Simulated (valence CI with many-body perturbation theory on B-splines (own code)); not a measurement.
# E1 line list for Lv101+

Calculated by configuration interaction combined with many-body perturbation theory (CI+MBPT): five valence electrons over a frozen Dirac-Fock core [Ne], radial functions for each j: 9 s, 9 p, 8 d, 6 f, 3 g, 1 h, with the one-electron correlation potential Σ1, the two-electron term Σ2, the three-electron term Σ3, Breit, model QED; selected CI, second order for the rest (own B-spline code, finite nucleus).

The last digits are not significant, and no measured levels were compared; by estimate large intervals hold to a few tenths of a per cent, small ones and those within an open d or f shell to about a per cent. Among the levels kept, up to 630 cm⁻¹ of a level comes from second order outside the variational space, and about a tenth of that is noise between levels of different J, which matters for small intervals. The start configuration was taken from a lighter ion of the sequence.

Lines 51 to 100 of 223 in falling wavelength, among levels below 42994 × 10³ cm⁻¹, chosen from the strongest by gf and those to the six lowest levels. Wavelengths and rates use the calculated energies. Electric multipoles are in the length gauge, E1 and E2 with the static RPA response of the core. Weak lines are less certain than strong ones. Lines between different terms over intervals too small for the method are left out, as are lines whose strength nearly cancels. The highest levels of a list are the least certain.

Levels are named by their leading jj configuration (3d3/2^4 stands for four electrons in 3d with j = 3/2), which in mixed levels can hold well under half, so a name can repeat and another be missing. Letters in brackets count levels of one name in rising energy.

```tsv
λ vac (Å)	Upper	Lower	A (s⁻¹)	S (a.u.) with core polarisation	S without
32.21	(3s 3p1/2^2 3p3/2 3d3/2) J=3/2 [b]	(3s^2 3p1/2 3p3/2 3d3/2) J=3/2 [a]	3.99e+10	2.63e-03	2.66e-03
32.18	(3s^2 3p1/2 3d3/2 3d5/2) J=5/2 [a]	(3s^2 3p1/2 3p3/2 3d5/2) J=7/2 [b]	6.51e+10	6.42e-03	6.49e-03
32.16	(3s 3p1/2^2 3p3/2 3d3/2) J=3/2 [b]	(3s^2 3p1/2 3p3/2 3d3/2) J=1/2 [a]	3.72e+10	2.44e-03	2.47e-03
32.05	(3s 3p1/2^2 3p3/2 3d5/2) J=7/2 [a]	(3s^2 3p1/2 3p3/2 3d5/2) J=7/2 [a]	1.13e+10	1.46e-03	1.48e-03
32.02	(3s^2 3p1/2 3p3/2 3d3/2) J=5/2 [a]	(3s^2 3p1/2 3p3/2^2) J=5/2	2.71e+10	2.64e-03	2.66e-03
31.75	(3s 3p1/2^2 3p3/2 3d5/2) J=7/2 [b]	(3s^2 3p1/2 3p3/2 3d5/2) J=9/2	9.34e+10	1.18e-02	1.19e-02
31.69	(3s 3p1/2^2 3p3/2 3d3/2) J=5/2 [b]	(3s^2 3p1/2 3p3/2 3d3/2) J=3/2 [a]	1.72e+10	1.62e-03	1.63e-03
31.66	(3s 3p1/2^2 3d3/2^2) J=5/2	(3s 3p1/2^2 3p3/2 3d3/2) J=5/2 [b]	3.02e+10	2.83e-03	2.87e-03
31.35	(3s 3p1/2^2 3p3/2 3d3/2) J=3/2 [b]	(3s^2 3p1/2 3p3/2 3d3/2) J=5/2 [a]	5.95e+10	3.62e-03	3.66e-03
31.31	(3s 3p1/2^2 3p3/2^2) J=1/2	(3s^2 3p1/2 3p3/2^2) J=3/2	2.95e+08	8.94e-06	9.00e-06
31.27	(3s^2 3p1/2 3d3/2 3d5/2) J=9/2	(3s^2 3p1/2 3p3/2 3d5/2) J=7/2 [b]	7.58e+09	1.14e-03	1.15e-03
31.17	(3s^2 3p1/2 3p3/2 3d3/2) J=3/2 [a]	(3s^2 3p1/2 3p3/2^2) J=5/2	7.34e+10	4.39e-03	4.43e-03
31.16	(3s 3p1/2^2 3d3/2^2) J=5/2	(3s 3p1/2^2 3p3/2 3d3/2) J=3/2 [b]	5.53e+10	4.95e-03	5.00e-03
30.92	(3s^2 3p1/2 3d3/2 3d5/2) J=3/2 [a]	(3s^2 3p1/2 3p3/2 3d5/2) J=5/2 [b]	1.48e+10	8.63e-04	8.70e-04
30.76	(3s^2 3p1/2 3p3/2 3d3/2) J=5/2 [a]	(3s^2 3p1/2 3p3/2^2) J=3/2	1.51e+09	1.30e-04	1.32e-04
30.58	(3s^2 3p1/2 3p3/2 3d3/2) J=7/2	(3s^2 3p1/2 3p3/2^2) J=5/2	8.84e+09	9.98e-04	1.01e-03
30.49	(3s 3p1/2^2 3p3/2 3d5/2) J=5/2 [b]	(3s^2 3p1/2 3p3/2 3d5/2) J=3/2 [a]	1.57e+10	1.31e-03	1.33e-03
30.44	(3s 3p1/2^2 3p3/2 3d5/2) J=3/2 [b]	(3s^2 3p1/2 3p3/2 3d5/2) J=5/2 [a]	2.31e+10	1.29e-03	1.30e-03
30.43	(3s^2 3p1/2 3d3/2 3d5/2) J=7/2 [a]	(3s^2 3p1/2 3p3/2 3d5/2) J=5/2 [a]	8.12e+09	9.03e-04	9.10e-04
30.40	(3s 3p1/2^2 3p3/2 3d3/2) J=5/2 [a]	(3s 3p1/2^2 3p3/2^2) J=5/2	1.10e+10	9.16e-04	9.23e-04
30.39	(3s 3p1/2^2 3p3/2 3d3/2) J=1/2 [b]	(3s^2 3p1/2 3p3/2 3d3/2) J=3/2 [a]	1.45e+11	4.03e-03	4.07e-03
30.31	(3s 3p1/2^2 3p3/2 3d5/2) J=7/2 [b]	(3s^2 3p1/2 3p3/2 3d5/2) J=7/2 [a]	4.53e+10	4.98e-03	5.04e-03
30.21	(3s 3p1/2^2 3p3/2 3d3/2) J=3/2 [a]	(3s 3p1/2^2 3p3/2^2) J=5/2	4.66e+10	2.54e-03	2.56e-03
30.02	(3s^2 3p1/2 3p3/2 3d3/2) J=1/2 [a]	(3s^2 3p1/2 3p3/2^2) J=3/2	1.73e+10	4.61e-04	4.65e-04
29.97	(3s^2 3p1/2 3p3/2 3d3/2) J=3/2 [a]	(3s^2 3p1/2 3p3/2^2) J=3/2	2.76e+08	1.47e-05	1.46e-05
29.94	(3s 3p1/2^2 3p3/2 3d3/2) J=3/2 [b]	(3s 3p1/2^2 3p3/2^2) J=3/2	3.00e+10	1.59e-03	1.60e-03
29.85	(3s^2 3p1/2^2 3d3/2) J=3/2	(3s^2 3p1/2^2 3p3/2) J=3/2	3.61e+10	1.90e-03	1.91e-03
29.82	(3s 3p1/2^2 3d3/2^2) J=1/2	(3s 3p1/2^2 3p3/2 3d3/2) J=1/2 [b]	7.74e+10	2.03e-03	2.05e-03
29.57	(3s^2 3p1/2 3d3/2^2) J=1/2	(3s^2 3p1/2 3p3/2 3d3/2) J=1/2 [b]	4.54e+10	1.16e-03	1.17e-03
29.22	(3s 3p1/2^2 3d3/2^2) J=3/2	(3s 3p1/2^2 3p3/2 3d3/2) J=3/2 [a]	4.04e+10	1.99e-03	2.01e-03
29.16	(3s^2 3p1/2 3d3/2 3d5/2) J=3/2 [a]	(3s^2 3p1/2 3p3/2 3d5/2) J=5/2 [a]	1.44e+10	7.04e-04	7.11e-04
29.09	(3s 3p1/2^2 3d3/2^2) J=5/2	(3s 3p1/2^2 3p3/2 3d3/2) J=7/2	2.57e+10	1.87e-03	1.89e-03
28.98	(3s 3p1/2^2 3p3/2 3d3/2) J=7/2	(3s 3p1/2^2 3p3/2^2) J=5/2	1.93e+10	1.85e-03	1.87e-03
28.72	(3s^2 3p1/2 3d3/2^2) J=5/2	(3s^2 3p1/2 3p3/2 3d3/2) J=7/2	1.92e+10	1.35e-03	1.37e-03
28.26	(3s 3p1/2^2 3d3/2^2) J=1/2	(3s 3p1/2^2 3p3/2 3d3/2) J=3/2 [b]	3.91e+10	8.72e-04	8.79e-04
28.08	(3s^2 3p1/2 3d3/2 3d5/2) J=9/2	(3s^2 3p1/2 3p3/2 3d5/2) J=9/2	3.85e+10	4.20e-03	4.24e-03
27.79	(3s 3p1/2^2 3d3/2^2) J=5/2	(3s 3p1/2^2 3p3/2 3d3/2) J=5/2 [a]	2.36e+10	1.50e-03	1.51e-03
27.56	(3s^2 3p1/2 3d3/2^2) J=5/2	(3s^2 3p1/2 3p3/2 3d3/2) J=5/2 [a]	2.33e+10	1.44e-03	1.45e-03
27.06	(3s^2 3p1/2 3d3/2^2) J=3/2	(3s^2 3p1/2 3p3/2 3d3/2) J=5/2 [b]	2.83e+10	1.11e-03	1.12e-03
26.55	(3s^2 3p1/2 3p3/2 3d3/2) J=1/2 [b]	(3s^2 3p1/2 3p3/2^2) J=1/2	4.27e+09	7.88e-05	8.03e-05
26.30	(3s^2 3p1/2 3p3/2 3d3/2) J=5/2 [b]	(3s^2 3p1/2 3p3/2^2) J=5/2	8.10e+09	4.37e-04	4.41e-04
26.20	(3s^2 3p1/2 3p3/2 3d3/2) J=3/2 [b]	(3s^2 3p1/2 3p3/2^2) J=1/2	5.60e+09	1.99e-04	2.01e-04
25.59	(3s 3p1/2^2 3d3/2^2) J=1/2	(3s 3p1/2^2 3p3/2 3d3/2) J=3/2 [a]	4.06e+10	6.71e-04	6.77e-04
25.45	(3s^2 3p1/2 3p3/2 3d3/2) J=5/2 [b]	(3s^2 3p1/2 3p3/2^2) J=3/2	4.70e+09	2.30e-04	2.31e-04
24.64	(3s^2 3p1/2 3p3/2 3d3/2) J=3/2 [b]	(3s^2 3p1/2 3p3/2^2) J=5/2	8.81e+09	2.60e-04	2.65e-04
24.18	(3s^2 3p1/2 3p3/2 3d3/2) J=1/2 [b]	(3s^2 3p1/2 3p3/2^2) J=3/2	2.72e+10	3.80e-04	3.83e-04
23.89	(3s^2 3p1/2 3p3/2 3d3/2) J=3/2 [b]	(3s^2 3p1/2 3p3/2^2) J=3/2	5.95e+08	1.60e-05	1.64e-05
13.46	(3s 3p1/2^2 3p3/2 3d5/2) J=3/2 [a]	(3s^2 3p1/2 3p3/2 3d3/2) J=3/2 [b]	2.49e+11	1.20e-03	1.20e-03
13.37	(3s 3p1/2^2 3p3/2 3d5/2) J=3/2 [a]	(3s^2 3p1/2 3p3/2 3d3/2) J=1/2 [b]	1.31e+11	6.17e-04	6.21e-04
13.15	(3s 3p1/2^2 3p3/2 3d5/2) J=7/2 [a]	(3s^2 3p1/2 3p3/2 3d3/2) J=5/2 [b]	1.33e+11	1.20e-03	1.20e-03
```

Run time: the run behind this took 2.7 min of wall time on one thread of Arm Neoverse V1. The host was shared with other jobs.
